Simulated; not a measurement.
At IV, 82 electrons, occupied as [Hg] 6p2. Calculated with a radial shooting solver on a logarithmic mesh with Libxc functionals: Dirac Kohn-Sham, XLYP, spin-unpolarised, spherical densities, point nucleus; open shells fill j = l - 1/2 first.

Unscreened Slater integrals over Kohn-Sham orbitals (hartree). Large and small components are both included. Empty in this configuration: 6p3/2.

F0(6p1/2,6p1/2): 0.42349
F0(6p1/2,6s1/2): 0.44980
G1(6p1/2,6s1/2): 0.30544
F0(6p1/2,5d5/2): 0.50983
G3(6p1/2,5d5/2): 0.068793
F0(6p1/2,5d3/2): 0.51236
G1(6p1/2,5d3/2): 0.073827
F0(6p1/2,6p3/2): 0.40106
G2(6p1/2,6p3/2): 0.21259
F0(6s1/2,6s1/2): 0.48365
F0(6s1/2,5d5/2): 0.56759
G2(6s1/2,5d5/2): 0.11673
F0(6s1/2,5d3/2): 0.57114
G2(6s1/2,5d3/2): 0.10636
F0(6s1/2,6p3/2): 0.42185
G1(6s1/2,6p3/2): 0.25396
F0(5d5/2,5d5/2): 0.79594
F2(5d5/2,5d5/2): 0.41956
F4(5d5/2,5d5/2): 0.28246
F0(5d5/2,5d3/2): 0.80840
F2(5d5/2,5d3/2): 0.42573
G2(5d5/2,5d3/2): 0.42487
G4(5d5/2,5d3/2): 0.28619
F0(5d5/2,6p3/2): 0.46739
F2(5d5/2,6p3/2): 0.15245
G1(5d5/2,6p3/2): 0.051875
G3(5d5/2,6p3/2): 0.047066
F0(5d3/2,5d3/2): 0.82161
F2(5d3/2,5d3/2): 0.43308
F0(5d3/2,6p3/2): 0.46938
F2(5d3/2,6p3/2): 0.14791
G1(5d3/2,6p3/2): 0.046381
G3(5d3/2,6p3/2): 0.043273
F0(6p3/2,6p3/2): 0.38289
F2(6p3/2,6p3/2): 0.21046

Cost: the run behind this took 0.21 s of wall time on one thread (processor not recorded).
